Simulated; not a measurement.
A set of 12 reactions (silylene extrusion), with CCSD(T)/CBS values in kJ/mol:

```json
{"reaction": "`O[Si@H](F)[Si@H](O)F` → `O[SiH](F)F` + `O[SiH]`", "ΔE": "144.9"}
{"reaction": "`B[SiH](F)CC=N` → `BCC=N` + `F[SiH]`", "ΔE": "178.3"}
{"reaction": "`NB(F)[SiH2]Cl` → `NB(F)Cl` + `[SiH2]`", "ΔE": "232.8"}
{"reaction": "`O[Si@H](F)[Si@H](O)F` → `O[SiH2]F` + `O[Si]F`", "ΔE": "105.8"}
{"reaction": "`BN([SiH3])[SiH2]F` → `BN[SiH3]` + `F[SiH]`", "ΔE": "264.5"}
{"reaction": "`O[SiH]([SiH3])Cl` → `O[Si]Cl` + SiH₄", "ΔE": "127.4"}
{"reaction": "`[NH2][SnH]([OH])[SiH2]F` → `[NH2][SnH]([OH])[F]` + `[SiH2]`", "ΔE": "305.2"}
{"reaction": "`[SiH3]O[SiH2]S` → H₂ + `[SiH3]O[Si]S`", "ΔE": "165.1"}
{"reaction": "`CC[SiH](O)[SiH3]` → `CC[SiH3]` + `O[SiH]`", "ΔE": "183.5"}
{"reaction": "`N[SiH2]C(=O)[SeH]` → `O=C[SeH]` + `N[SiH]`", "ΔE": "162.2"}
{"reaction": "`CC(N)[SiH2]N` → `CCN` + `N[SiH]`", "ΔE": "144.6"}
{"reaction": "`O[SiH2]C(F)Cl` → `OC(F)Cl` + `[SiH2]`", "ΔE": "346.8"}
```

Calculated with an electronic-structure code (gas phase, PBE0-D4/def2-TZVP geometries, no zero-point term in ΔE). CBS: MP2 limit from def2 TZ/QZ plus the TZ coupled-cluster correction, frozen cores. This one scheme is used for every species. Functionals use def2-TZVPP. B3LYP here is the variant with VWN-RPA as its local correlation; programs differ in this. Elements past krypton have def2 core potentials. For Se, Sn outer-core shells are correlated without core-valence functions, which leaves a few kJ/mol of doubt a bond. Scalar relativity is left out up to krypton. One conformer a species, not always the lowest.

Q: Give the mean, mean absolute and largest difference (level minus CCSD(T)/CBS, kJ/mol) for: PBE-D4, B3LYP-D4, ωB97M-V, PBE, r2SCAN, PBE0, B3LYP, MP2/def2-TZVPP, CCSD/def2-TZVPP, CCSD(T)/def2-TZVPP, HF/def2-QZVPP, MP2/def2-QZVPP, SCS-MP2/def2-QZVPP, CCSD/CBS(def2). (An estimate is asked.)

A: the program gave:
```
             level   mean  mean absolute  largest
            PBE-D4   -1.7            8.3    -16.5
          B3LYP-D4   -6.9            7.1    -11.8
           ωB97M-V  -10.0           10.0    -16.1
               PBE  -10.7           11.5    -27.1
            r2SCAN   11.9           11.9     17.4
              PBE0    1.7            6.8    -11.7
             B3LYP  -21.3           21.3    -30.2
    MP2/def2-TZVPP    7.3            7.3     14.4
   CCSD/def2-TZVPP   -9.2            9.5    -16.3
CCSD(T)/def2-TZVPP   -7.2            7.2    -13.4
     HF/def2-QZVPP  -14.4           17.5    -24.5
    MP2/def2-QZVPP   11.4           11.4     20.4
SCS-MP2/def2-QZVPP    2.0            3.4      8.7
    CCSD/CBS(def2)   -2.0            2.9      5.1
```

The largest T1 diagnostic in the set is 0.016, for `O[SiH]` (customary mark 0.02).

CCSD(T)/CBS is a level of theory with its own doubt, and the functionals carry their triple-zeta basis error, so these figures describe this set and don't rank the functionals.

Wall times of runs on species here (2 to 15 atoms): PBE-D4/def2-TZVPP single point (30 runs), 0.1 to 7.5 s each on 2 to 4 threads, plus one NVIDIA H100 GPU for one of the runs; B3LYP-D4/def2-TZVPP single point (30 runs), 0.1 to 9 s each on 2 to 4 threads, plus one NVIDIA H100 GPU for one of the runs; CCSD(T)/def2-QZVPP single point (9 runs), 0.15 to 39 s each on 2 to 4 threads, plus one NVIDIA H100 GPU for 2 of the runs; wB97M-V/def2-TZVPP single point (30 runs), 0.15 to 20 s each on 2 to 4 threads, plus one NVIDIA H100 GPU for one of the runs; PBE0-D4/def2-TZVP relaxation (30 runs), 0.15 s to 1.9 min each on 2 to 4 threads, plus one NVIDIA H100 GPU for 2 of the runs; PBE0-D4/def2-TZVP vibrational analysis (22 runs), 0.15 s to 3.2 min each on 2 to 4 threads. They ran on various AMD EPYC, Arm Neoverse and Intel Xeon processors (where recorded). Some hosts and some GPUs were shared with other jobs. The program was a development build.
